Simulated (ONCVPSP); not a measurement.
Building the ONCV potential for Mo (PBE, scalar-relativistic).

ONCVPSP 4.0.1 was run on this input:

```
# ATOM AND REFERENCE CONFIGURATION
# atsym  z   nc   nv     iexc    psfile
  Mo 42.00    7    4        4      upf
#
#   n    l    f
    1    0    2.00
    2    0    2.00
    2    1    6.00
    3    0    2.00
    3    1    6.00
    3    2   10.00
    4    0    2.00
    4    1    6.00
    4    2    5.00
    5    0    0.50
    5    1    0.50
#
# PSEUDOPOTENTIAL AND OPTIMIZATION
# lmax
    2
#
#   l,   rc,      ep,       ncon, nbas, qcut
    0    2.25    0.00    4    8    3.30
    1    2.30    0.00    3    7    4.80
    2    2.55    0.00    4    8    5.60
#
# LOCAL POTENTIAL
# lloc, lpopt,  rc(5),   dvloc0
    4    2    1.95    0.00
#
# VANDERBILT-KLEINMAN-BYLANDER PROJECTORs
# l, nproj, debl
    0    3    2.60
    1    2    0.40
    2    1    2.40
#
# MODEL CORE CHARGE
# icmod, fcfact, rcfact
    3    1.75    1.50
#
# LOG DERIVATIVE ANALYSIS
# epsh1, epsh2, depsh
   -3.00    5.00    0.02
#
# OUTPUT GRID
# rlmax, drl
    6.00    0.01
#
# TEST CONFIGURATIONS
# ncnf
    4
# nvcnf
#   n    l    f
    4
    4    1    6.00
    4    2    5.00
    5    0    1.00
    5    1    0.00
#
    4
    4    1    6.00
    4    2    5.00
    5    0    0.00
    5    1    0.00
#
    4
    4    1    6.00
    4    2    4.00
    5    0    0.00
    5    1    0.00
#
    4
    4    1    6.00
    4    2    3.00
    5    0    0.00
    5    1    0.00
#
```

Command:

```bash
oncvpsp.x < Mo.dat > Mo.out
```

Resulting log (shortened: citation, most of the input echo, consistency checks and plot data are left out):

```
ONCVPSP  (Optimized Norm-Conservinng Vanderbilt PSeudopotential)
scalar-relativistic version 4.0.1

#   n    l    f        energy (Ha)
    1    0    2.00    -7.2849617E+02
    2    0    2.00    -1.0290940E+02
    2    1    6.00    -9.1999938E+01
    3    0    2.00    -1.7537474E+01
    3    1    6.00    -1.3962169E+01
    3    2   10.00    -8.1459443E+00
    4    0    2.00    -2.3907037E+00
    4    1    6.00    -1.4405937E+00
    4    2    5.00    -1.6246287E-01
    5    0    0.50    -1.6770585E-01
    5    1    0.50    -5.2200377E-02

Reference configufation results
  iterations    29
  all-electron total energy (Ha)   -4.04856260D+03

Begin loop to  construct optimized pseudo wave functions
and semi-local pseudopoentials for all angular momenta

   Wellstate for l =  0  n =  7
     eigenvalue =   2.4323
     asymptotic potential =   2.9323
     half-point radius =  4.1190

   Wellstate for l =  0  n =  8
     eigenvalue =   5.0323
     asymptotic potential =   5.5323
     half-point radius =  3.8265

Calculating optimized projector #   1

 for l=   0

    Fraction of norm inside rc  0.137696
    Optimizing pswf for qcut=   3.29 a_B^-1,  ecut=   5.43 Ha

optimize: ERROR ps0norm > uunorm, code will stop
```

The run stopped because the continuity conditions at rc already need more norm inside rc than the all-electron wave has, so norm conservation cannot be met.

The run took about 0.53 s on one core of a shared server CPU.
